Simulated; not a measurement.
`C[O][In]([CH3])[SH]` + NH₃ → `C[O][In]([CH3])[NH2]` + H₂S  (ligand exchange at the In–S bond)

Computed with an electronic-structure code on PBE0-D4/def2-TZVP structures; ΔE is electronic, products minus reactants. CCSD(T)/CBS is the MP2 limit (def2-TZVPP, def2-QZVPP) plus CCSD(T) − MP2 in def2-TZVPP, frozen cores. This one scheme is used for every species. Functionals use def2-TZVPP. HSE06 is defined as in plane-wave codes. def2 core potentials past Kr. For In outer-core shells are correlated without core-valence functions, which leaves a few kJ/mol of doubt a bond. Each species was taken in one conformer, which may not be the lowest.

`C[O][In]([CH3])[SH]`:

Z-matrix (Å, degrees):
```
C
O 1 1.399
H 1 1.098 2 110.5
H 1 1.101 2 114.0 3 -120.7
H 1 1.098 2 110.3 3 118.8
In 2 1.990 1 123.4 3 118.1
S 6 2.373 2 107.3 1 -179.3
C 6 2.135 2 120.8 1 0.7
H 7 1.345 6 91.2 2 0.1
H 8 1.090 6 109.4 2 46.7
H 8 1.089 6 110.2 2 167.4
H 8 1.091 6 109.3 2 -72.5
```

NH₃:

Z-matrix (Å, degrees):
```
N
H 1 1.013
H 1 1.013 2 107.1
H 1 1.013 2 107.1 3 -114.5
```

`C[O][In]([CH3])[NH2]`:

```xyz
13

C    -0.645   -2.247    0.440
O    -0.955   -1.110   -0.310
In    0.109    0.575   -0.166
C    -0.531    2.232   -1.334
N     1.526    0.360    1.253
H    -0.651   -2.062    1.525
H     0.338   -2.672    0.185
H    -1.392   -3.025    0.241
H    -1.427    1.950   -1.885
H     0.250    2.522   -2.037
H    -0.753    3.081   -0.688
H     2.325    0.973    1.271
H     1.807   -0.576    1.505
```

H₂S:

Z-matrix (Å, degrees):
```
S
H 1 1.341
H 1 1.341 2 92.3
```

```tsv
level	ΔE (kJ/mol)
PBE0-D4	91.4
r2SCANh-D4	91.0
HSE06-D4	91.8
CAM-B3LYP	80.8
LC-ωPBE	81.8
MP2/def2-SVP	86.3
SCS-MP2/def2-QZVPP	82.1
CCSD/CBS(def2)	82.4
```

Task: What does CCSD(T)/CBS give? (Best estimate.)

Result: Computed: +82.8 kJ/mol. The listed levels differ from it by 8.6, 8.2, 9.0, -2.0, -1.0, 3.5, -0.7, -0.4 kJ/mol.

Largest T1 diagnostic among the species: 0.015.

In def2-TZVPP, CCSD(T) changes the Hartree–Fock value by −7.3 kJ/mol (the triples alone add +0.4 kJ/mol) and MP2 changes it by −4.8 kJ/mol. From BLYP to BHLYP (50 % exact exchange), in def2-TZVPP and without D4, ΔE moves by +4.4 kJ/mol. Leaving LDA and LC-ωPBE aside and taking each functional with its dispersion term where it has one, the values, not all of them listed here, spread over 11.0 kJ/mol, from CAM-B3LYP-D4 to B97M-V. LDA lies −3.5 kJ/mol from PBE without D4.

CCSD(T)/CBS has its own doubt, a few kJ/mol and more with outer-core shells, so smaller differences from it don't rank the levels.

Wall-clock times of runs on species here (3 to 13 atoms): CCSD(T)/def2-SVP single point (4 runs), 0.15 to 12 s each on 2 threads, plus one NVIDIA H100 GPU for 2 of the runs; CAM-B3LYP-D4/def2-TZVPP single point (4 runs), 0.25 to 6.5 s each on 2 threads, plus one NVIDIA H100 GPU for 2 of the runs; LC-wPBE/def2-TZVPP single point (3 runs), 0.75 to 6.5 s each on 2 threads, plus one NVIDIA H100 GPU for 2 of the runs; PBE0-D4/def2-TZVP vibrational analysis (4 runs), 2.9 s to 2.6 min each on 2 threads, plus one NVIDIA H100 GPU for 2 of the runs. The processor was AMD EPYC 7R13 (where recorded). Some hosts and some GPUs were shared with other jobs. The program was a development build.
